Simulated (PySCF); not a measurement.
Isomers of C5H6. All species are isolated molecules in the gas phase. One relaxed conformer stands for each flexible species; it need not be the lowest. Strings in code marks are SMILES.

Method: PySCF with PBE-D3(BJ)/def2-TZVP // B3LYP-D3(BJ)/def2-TZVP. 

| species | dipole moment (D) | HOMO–LUMO gap (eV) | LUMO (eV) |
|---|---|---|---|
| `C=C=C=CC` | 0.80 | 3.55 | -2.18 |
| `C#CC1CC1` | 1.02 | 5.97 | -0.06 |
| `C=CC=C=C` | – | 4.06 | -1.63 |
| `C=CC1C=C1` (C–C–C–C torsion 150°) | – | 4.42 | -1.37 |
| `C=C1C(C1)=C` | 0.21 | 3.83 | -2.17 |
| `C1=CCC=C1` | 0.51 | 3.90 | -1.44 |
| `C1=CC1=CC` | 1.73 | 3.09 | -1.56 |
| `C#CC(=C)C` | 0.55 | 4.27 | -1.70 |
